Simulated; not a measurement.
The mendelevium ion Md37+, 64 electrons, occupied as [Kr] 4d10 4f14 5s2 5p2. Method: scalar-relativistic Kohn-Sham, LB94 model potential, spin-polarised, spherical densities, finite nucleus; open shells are filled with parallel spins first (spin-orbit coupling, left out, can overturn this in heavy ions); Fermi nuclear charge, rms radius 5.89 fm (estimated from 0.836 A^(1/3) + 0.57 fm); computed with a radial shooting solver on a logarithmic mesh with Libxc functionals.

Normalised radial functions P(r) = r R(r), r in bohr:

```
   r/bohr * 4d down, o 5s down (the largest magnitude, 2.04, reaches the edge; | marks zero, & curves that meet)
0.0008358                             *  o
 0.001237                             *  o
 0.001831                             *   o
 0.002709                             *    o
 0.004009                             *    o
 0.005934                             *    o
 0.008781                             *  o
    0.013                             o*
  0.01923                         o   | *
  0.02846                      o      |    *
  0.04212                        o    |         *
  0.06234                             |   o          *
  0.09226                             |         o     *
   0.1365                             |o *
   0.2021           *   o             |
   0.2991  *                       o  |
   0.4426             *               |                    o
    0.655                          *  |                o
   0.9694                             *  o
    1.435                             &
```

4d down: eigenvalue -2224.4 eV, 1 radial node at r = 0.145 bohr, <r> = 0.304 bohr, 90 % of the charge inside 0.447 bohr. 5s down: eigenvalue -1560.5 eV, 4 radial nodes at r = 0.0128, 0.0542, 0.141, 0.315 bohr, <r> = 0.514 bohr, 90 % of the charge inside 0.716 bohr.

Run time: the calculation behind this took 0.26 s on one thread (processor not recorded).
